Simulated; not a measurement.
Results of a calculation; reference values are marked as such.
All-electron atom: Lu26+ in [Kr] 4d9. Level of theory: scalar-relativistic Kohn-Sham, PBE, spin-polarised, spherical densities, point nucleus; open shells are filled with parallel spins first (spin-orbit coupling, left out, can overturn this in heavy ions) (a radial shooting solver on a logarithmic mesh with Libxc functionals).

Local quantities along the radius. ELF = 1/(1 + alpha^2) is the electron localisation function; alpha = (tau - tau_W)/tau_unif compares the Pauli kinetic energy density with that of the uniform gas (summed over spins). tau is taken from the large components.

| r (bohr) | ELF | alpha |
|---|---|---|
| 0.0007065 | 0.999 | 0.02281 |
| 0.0007966 | 0.999 | 0.02297 |
| 0.0009054 | 0.999 | 0.02324 |
| 0.001021 | 0.999 | 0.02360 |
| 0.001151 | 0.999 | 0.02407 |
| 0.001298 | 0.999 | 0.02467 |
| 0.001475 | 0.999 | 0.02548 |
| 0.001663 | 0.999 | 0.02642 |
| 0.001875 | 0.999 | 0.02758 |
| 0.002114 | 0.999 | 0.02900 |
| 0.002403 | 0.999 | 0.03087 |
| 0.002709 | 0.999 | 0.03302 |
| 0.003055 | 0.999 | 0.03567 |
| 0.003444 | 0.998 | 0.03894 |
| 0.003914 | 0.998 | 0.04332 |
| 0.004413 | 0.998 | 0.04851 |
| 0.004976 | 0.997 | 0.05511 |
| 0.00561 | 0.996 | 0.06360 |
| 0.006377 | 0.994 | 0.07552 |
| 0.00719 | 0.992 | 0.09047 |
| 0.008106 | 0.988 | 0.1106 |
| 0.00914 | 0.981 | 0.1383 |
| 0.01039 | 0.969 | 0.1799 |
| 0.01171 | 0.947 | 0.2357 |
| 0.01321 | 0.910 | 0.3154 |
| 0.01489 | 0.845 | 0.4290 |
| 0.01692 | 0.735 | 0.6000 |
| 0.01908 | 0.602 | 0.8128 |
| 0.02151 | 0.470 | 1.061 |
| 0.02426 | 0.375 | 1.292 |
| 0.02757 | 0.331 | 1.421 |
| 0.03108 | 0.347 | 1.372 |
| 0.03505 | 0.414 | 1.189 |
| 0.03951 | 0.519 | 0.9632 |
| 0.04491 | 0.633 | 0.7622 |
| 0.05063 | 0.708 | 0.6423 |
| 0.05709 | 0.740 | 0.5929 |
| 0.06437 | 0.725 | 0.6161 |
| 0.07316 | 0.650 | 0.7344 |
| 0.08249 | 0.528 | 0.9447 |
| 0.093 | 0.407 | 1.208 |
| 0.1049 | 0.350 | 1.363 |
| 0.1192 | 0.390 | 1.250 |
| 0.1344 | 0.509 | 0.9827 |
| 0.1515 | 0.642 | 0.7461 |
| 0.1708 | 0.728 | 0.6115 |
| 0.1942 | 0.743 | 0.5879 |
| 0.2189 | 0.663 | 0.7128 |
| 0.2468 | 0.456 | 1.092 |
| 0.2783 | 0.250 | 1.732 |
| 0.3163 | 0.222 | 1.873 |
| 0.3566 | 0.398 | 1.231 |
| 0.4021 | 0.652 | 0.7313 |
| 0.4533 | 0.781 | 0.5300 |
| 0.5152 | 0.807 | 0.4890 |
| 0.5809 | 0.767 | 0.5511 |
| 0.655 | 0.656 | 0.7235 |
| 0.7385 | 0.456 | 1.092 |
| 0.8394 | 0.205 | 1.971 |
| 0.9464 | 0.059 | 3.982 |
| 1.067 | 0.011 | 9.408 |
| 1.203 | 0.001 | 26.43 |
| 1.367 | 0.000 | 98.20 |
| 1.542 | 0.000 | 419.1 |

On this mesh the ELF has minima near r = 0.028, 0.10, 0.32 bohr, which separate the shells, and maxima near 0.057 (0.74), 0.19 (0.74), 0.52 (0.81).

Run time: the run behind this took 0.23 s (wall time) on one thread of Intel Xeon Platinum 8375C. The host was shared with other jobs, which can slow a run.
